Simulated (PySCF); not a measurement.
Isomers of CH5BN2. All species are isolated molecules in the gas phase. One relaxed conformer stands for each flexible species; it need not be the lowest. Strings in code marks are SMILES. Quantity: electronic energy of isomers of CH5BN2 relative to `C=NBN` (C–N–B–N torsion -91°, N–B–N–H torsion -173°). Level 1: PBE-D3(BJ)/def2-TZVP // B3LYP-D3(BJ)/def2-TZVP (PySCF). Level 2: B3LYP-D3(BJ)/def2-TZVP (PySCF). B3LYP has the VWN-RPA correlation part, as in Gaussian.

```
case                                                      level 1 (kcal/mol)  level 2 (kcal/mol)
--------------------------------------------------------  ------------------  ------------------
`[H]/N=B/NC` (C–N–B–N torsion 81°)                                       6.7                 7.0
`[H]/N=C\BN` (N–C–B–N torsion -180°, C–B–N–H torsion 0°)                13.1                13.8
`[H]/N=C/NB` (H–B–N–C torsion 0°, B–N–C–N torsion 0°)                   19.1            withheld
`N=BCN` (N–B–C–N torsion 0°, B–C–N–H torsion -58°)                      21.2                22.8
`B=NCN` (B–N–C–N torsion -12°, N–C–N–H torsion -177°)                   30.6                31.7
`B=C(N)N` (N–C–N–H torsion -64°, N–C–N–H torsion -64°)                  79.8                83.7
```

**Question.** Fit level 2 = a + b·x to the 5 complete rows by least squares, with x = level 1 in kcal/mol. Give a, b and the rms residual, and predict the withheld value.

**Answer.** Means of the 5 rows: x̄ = 30.28, ȳ = 31.8 kcal/mol. Σ(x − x̄)² = 3385.9 and Σ(x − x̄)(y − ȳ) = 3545.8, so b = 1.047 and a = ȳ − b·x̄ = 0.10 kcal/mol. The rms residual is 0.30 kcal/mol. At x = 19.1 the line gives 20.1 kcal/mol. The run for `[H]/N=C/NB` (H–B–N–C torsion 0°, B–N–C–N torsion 0°) gave 19.6 kcal/mol, so the line is off by 0.5 kcal/mol, within twice the rms residual.

Codes: PySCF.
